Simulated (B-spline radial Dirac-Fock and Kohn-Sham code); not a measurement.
## Binding energies of At⁶⁵⁺ at several levels of theory

System: the At⁶⁵⁺ ion in the configuration [Ar] 3d2.

The density-functional columns are spherical, spin-unpolarised Dirac-Kohn-Sham results without Breit or QED terms: −ε is minus the orbital energy of the initial state and ΔSCF the difference of two total energies. The reference in the last column comes from multi-electron Dirac-Fock with separately optimised hole states, Breit and Lamb-shift corrections added in first order. All numbers are from a radial B-spline solver, in eV; a selection of levels is shown. For the 1s level of heavy atoms much of the gap between ΔSCF and the reference is the Breit and QED part, -561.3 eV here; for other levels the error of the functional can be larger.

```csv
level,LDA −ε,LDA ΔSCF,Dirac-Fock
K (1s),100659.6,101394.7,100840.8
L1 (2s),22246.5,22424.3,22449.4
L2 (2p1/2),21641.3,21860.3,21782.7
L3 (2p3/2),19009.5,19195.5,19173.6
M1 (3s),8579.8,8653.8,8677.9
M2 (3p1/2),8341.4,8420.6,8401.8
M3 (3p3/2),7662.9,7735.2,7729.5
"M4,5 (3d)",7237.7,7321.0,7315.7
```

Values without a named source are computed, but for edge energies of neutral atoms, which are taken from tables.
